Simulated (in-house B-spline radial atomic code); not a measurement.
What moves the levels of Og ([Rn] 5f14 6d10 7s2 7p6)? Computed with an all-electron radial atomic-structure program (B-spline basis): Dirac-Hartree-Fock, average of configuration, Fermi nucleus of rms radius 6.13519 fm.

Baseline run (computed): total energy -54806.4281 hartree, 1s1/2 at -8185.24 hartree, 7p3/2 at -8.3172 eV with <r> = 2.967 bohr.

Scaling the speed of light c (a factor of 100 is close to the non-relativistic limit):

```tsv
c/c0	ΔE (hartree)	7p3/2 level (eV)	7p3/2 <r> (bohr)
0.9	-4234	-7.54539	3.097
0.98	-622.11	-8.17813	2.986
1.02	549.46	-8.44705	2.951
1.2	3605.4	-9.27011	2.877
100	8485.4	-10.7315	2.82
```

Changing the nucleus:

```
                                           nucleus  ΔE (eV)
         Gaussian nucleus of rms radius 6.13519 fm     -102
uniform spherical nucleus of rms radius 6.13519 fm       18
            Gaussian nucleus of rms radius 0.01 fm    -9600
             Fermi nucleus of rms radius 6.0125 fm     -188
             Fermi nucleus of rms radius 6.2579 fm      188
```

A larger nucleus binds the electrons less, roughly as the density at the nucleus times the change of the nuclear <r²>. At equal rms radius the shape enters only through higher moments. A radius of 0.01 fm is nearly a point.

The nuclear charge is raised by 0.1. What does the Hellmann-Feynman theorem predict for the energy, and what is found?

dE/dZ ≈ -Σ<1/r>, which is -1330.24 at the start and -1333.15 at the end; their mean times 0.1 is -133.17 hartree, and the two runs differ by -133.01 hartree. The gap comes from the finite nucleus, inside which the potential is weaker than 1/r.

Run times: 12 timed runs behind this needed 1.2 to 4.1 s of wall time each (median 2.2 s), on one thread (processor not recorded).
